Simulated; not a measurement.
Calculated with an electronic-structure code (gas phase, PBE0-D4/def2-TZVP geometries, no zero-point term in ΔE). CCSD(T)/CBS adds triple-zeta CCSD(T) − MP2 to the extrapolated MP2 energy (def2 sets, frozen cores). This one scheme is used for every species. DFT in def2-TZVPP. B3LYP here is the variant with VWN-RPA as its local correlation; programs differ in this. One conformer a species, not always the lowest.

Consider the ligand exchange at the Si–N bond: `C=N[SiH](N)[SiH3]` + CH₃NH₂ → `CN[SiH](N)[SiH3]` + `C=N`.

Question: Is it downhill or uphill in electronic energy at CCSD(T)/CBS, and by how much? (An estimate is asked.)

Answer: Computed: Downhill: ΔE = -13.6 kJ/mol.

Question: What do these levels give: PBE-D4, r2SCAN-D4, B3LYP-D4, ωB97X-V, B3LYP, MP2/def2-TZVPP, SCS-MP2/def2-TZVPP, CCSD/def2-TZVPP, CCSD(T)/def2-TZVPP, HF/def2-QZVPP, MP2/def2-QZVPP, MP2/CBS(def2)? (An estimate is asked.)

Answer: the program gave: PBE-D4 -12.0, r2SCAN-D4 -12.2, B3LYP-D4 -11.6, ωB97X-V -12.5, B3LYP -9.7, MP2/def2-TZVPP -11.6, SCS-MP2/def2-TZVPP -11.9, CCSD/def2-TZVPP -14.1, CCSD(T)/def2-TZVPP -14.0, HF/def2-QZVPP -8.3, MP2/def2-QZVPP -11.3, MP2/CBS(def2) -11.1 kJ/mol.

Largest T1 diagnostic among the species: 0.013.

In def2-TZVPP, CCSD(T) changes the Hartree–Fock value by −5.8 kJ/mol (the triples alone add +0.1 kJ/mol) and MP2 changes it by −3.3 kJ/mol.

Wall-clock times of runs on species here (5 to 15 atoms): PBE-D4/def2-TZVPP single point (4 runs), 1.1 to 6.5 s each on 2 to 4 threads, plus one NVIDIA H100 GPU for one of the runs; CCSD(T)/def2-QZVPP single point, 21 s on 2 threads. They ran on AMD EPYC 7R13 or Arm Neoverse V1 (where recorded). Some hosts and some GPUs were shared, so the times are rough. The program was a development build.
